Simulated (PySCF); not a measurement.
CH4S2Zn, singlet, at a GFN2-xTB geometry (such geometries of metal compounds can be far from the true shape); PySCF with PBE/6-31G, IEF-PCM(tetrahydrofuran).

PySCF was given this input:
```python
from pyscf import gto, scf, dft, solvent

mol = gto.M(
    atom='''
Zn    0.090180    0.562545    0.512573
S    -2.168270    0.205007    0.479476
H    -2.538819    1.144894    1.326499
S     1.802098   -0.484235   -0.554548
C     0.698443   -1.440109   -1.650987
H    -0.261363   -1.630619   -1.171802
H     1.201324   -2.383055   -1.841747
H     0.561558   -0.899248   -2.583067
''',
    basis='6-31g',
    charge=0,
    spin=0,
    verbose=4,
)

mf = dft.RKS(mol)
mf.xc = 'pbe'
mf = mf.PCM()
mf.with_solvent.method = 'IEF-PCM'
mf.with_solvent.eps = 7.4257
mf.kernel()
```

It wrote (shortened):

```
PySCF version 2.14.0

[INPUT] verbose = 4
[INPUT] num. atoms = 8
[INPUT] num. electrons = 72
[INPUT] charge = 0
[INPUT] spin (= nelec alpha-beta = 2S) = 0
[INPUT] symmetry False subgroup None
[INPUT] Mole.unit = angstrom
[INPUT] Symbol           X                Y                Z      unit          X                Y                Z       unit  Magmom
[INPUT]  1 Zn     0.090180000000   0.562545000000   0.512573000000 AA    0.170415501913   1.063055982743   0.968622588847 Bohr   0.0
[INPUT]  2 S     -2.168270000000   0.205007000000   0.479476000000 AA   -4.097436464111   0.387407083619   0.906078323302 Bohr   0.0
[INPUT]  3 H     -2.538819000000   1.144894000000   1.326499000000 AA   -4.797672589842   2.163536101658   2.506719814509 Bohr   0.0
[INPUT]  4 S      1.802098000000  -0.484235000000  -0.554548000000 AA    3.405471669626  -0.915071529929  -1.047943842925 Bohr   0.0
[INPUT]  5 C      0.698443000000  -1.440109000000  -1.650987000000 AA    1.319865983620  -2.721411599521  -3.119913265217 Bohr   0.0
[INPUT]  6 H     -0.261363000000  -1.630619000000  -1.171802000000 AA   -0.493904489095  -3.081423323512  -2.214384852218 Bohr   0.0
[INPUT]  7 H      1.201324000000  -2.383055000000  -1.841747000000 AA    2.270173346867  -4.503321289775  -3.480397420739 Bohr   0.0
[INPUT]  8 H      0.561558000000  -0.899248000000  -2.583067000000 AA    1.061190823059  -1.699332438063  -4.881289191402 Bohr   0.0

nuclear repulsion = 383.454554830818
number of shells = 38
number of NR pGTOs = 220
number of NR cGTOs = 70
basis = 6-31g
ecp = {}

******** <class 'pyscf.solvent._attach_solvent.PCMRKS'> ********
method = PCMRKS
initial guess = minao
damping factor = 0
level_shift factor = 0
DIIS = <class 'pyscf.scf.diis.CDIIS'>
diis_start_cycle = 1
diis_space = 8
diis_damp = 0
SCF conv_tol = 1e-09
SCF conv_tol_grad = None
SCF max_cycles = 50
direct_scf = True
direct_scf_tol = 1e-13
XC library pyscf.dft.libxc version 7.1.2
    S. Lehtola, C. Steigemann, M. J. T. Oliveira, and M. A. L. Marques,  SoftwareX 7, 1–5 (2018)
XC functionals = pbe
    J. P. Perdew, K. Burke, and M. Ernzerhof,  Phys. Rev. Lett. 77, 3865 (1996)
    J. P. Perdew, K. Burke, and M. Ernzerhof,  Phys. Rev. Lett. 78, 1396 (1997)
    J. P. Perdew, K. Burke, and M. Ernzerhof,  Phys. Rev. Lett. 77, 3865 (1996)
    J. P. Perdew, K. Burke, and M. Ernzerhof,  Phys. Rev. Lett. 78, 1396 (1997)
radial grids:
    Treutler-Ahlrichs [JCP 102, 346 (1995); DOI:10.1063/1.469408] (M4) radial grids

becke partition: Becke, JCP 88, 2547 (1988); DOI:10.1063/1.454033
pruning grids: <function nwchem_prune>
grids dens level: 3
symmetrized grids: False
atomic radii adjust function: <function treutler_atomic_radii_adjust>
small_rho_cutoff = 0
******** <class 'pyscf.solvent.pcm.PCM'> (In testing) ********

WARN: PCM is an experimental feature. It is still in testing.
Features and APIs may be changed in the future.

lebedev_order = 29 (302 grids per sphere)
eps = 7.4257
frozen = False
Set gradient conv threshold to 3.16228e-05
Initial guess from minao.
tot grids = 111752
PCM E_diel = -0.00377982636998941
Solvent Energy = -0.00377982636998941
init E= -2614.97756444648
  HOMO = -0.245544435152874  LUMO = -0.083281959750499  gap/eV = 4.41539
PCM E_diel = -0.0681430344584424
Solvent Energy = -0.0681430344584424
cycle= 1 E= -2615.16591822757  delta_E= -0.188  |g|= 0.529  |ddm|= 2.83
  HOMO = -0.126853541211673  LUMO = -0.0642720531883871  gap/eV = 1.70293
PCM E_diel = -0.00953282100308863
Solvent Energy = -0.00953282100308863
cycle= 2 E= -2615.04041132436  delta_E= 0.126  |g|= 0.92  |ddm|= 1.87
  HOMO = -0.18468343578194  LUMO = -0.0767893553411545  gap/eV = 2.93595
PCM E_diel = -0.0345279661267604
Solvent Energy = -0.0345279661267604
cycle= 3 E= -2615.25334387453  delta_E= -0.213  |g|= 0.0583  |ddm|= 1.05
  HOMO = -0.190536276875598  LUMO = -0.0784894052463763  gap/eV = 3.04895
PCM E_diel = -0.0373566241575798
Solvent Energy = -0.0373566241575798
cycle= 4 E= -2615.25409732306  delta_E= -0.000753  |g|= 0.0319  |ddm|= 0.0981
  HOMO = -0.188717934004071  LUMO = -0.0770571854335329  gap/eV = 3.03844
PCM E_diel = -0.0369277033062158
Solvent Energy = -0.0369277033062158
cycle= 5 E= -2615.25424790479  delta_E= -0.000151  |g|= 0.00276  |ddm|= 0.0328
  HOMO = -0.188609053674349  LUMO = -0.0771635442722589  gap/eV = 3.03259
PCM E_diel = -0.0368712055664288
Solvent Energy = -0.0368712055664288
cycle= 6 E= -2615.25424942028  delta_E= -1.52e-06  |g|= 0.00178  |ddm|= 0.00671
  HOMO = -0.188783480324088  LUMO = -0.0772033055858858  gap/eV = 3.03625
PCM E_diel = -0.0369043083508109
Solvent Energy = -0.0369043083508109
cycle= 7 E= -2615.25425045206  delta_E= -1.03e-06  |g|= 6.87e-05  |ddm|= 0.00235
  HOMO = -0.188778427501535  LUMO = -0.0772025819106501  gap/eV = 3.03613
PCM E_diel = -0.0369055290592113
Solvent Energy = -0.0369055290592113
cycle= 8 E= -2615.25425045314  delta_E= -1.08e-09  |g|= 3.76e-05  |ddm|= 0.000144
  HOMO = -0.188781685832768  LUMO = -0.0772022689985072  gap/eV = 3.03623
PCM E_diel = -0.0369054199684452
Solvent Energy = -0.0369054199684452
cycle= 9 E= -2615.25425045363  delta_E= -4.89e-10  |g|= 7.36e-06  |ddm|= 6.48e-05
  HOMO = -0.188780632534243  LUMO = -0.0772022551194023  gap/eV = 3.03620
PCM E_diel = -0.0369057289532513
Solvent Energy = -0.0369057289532513
Extra cycle  E= -2615.2542504536  delta_E= 2.91e-11  |g|= 1.19e-05  |ddm|= 3e-05
converged SCF energy = -2615.2542504536
```
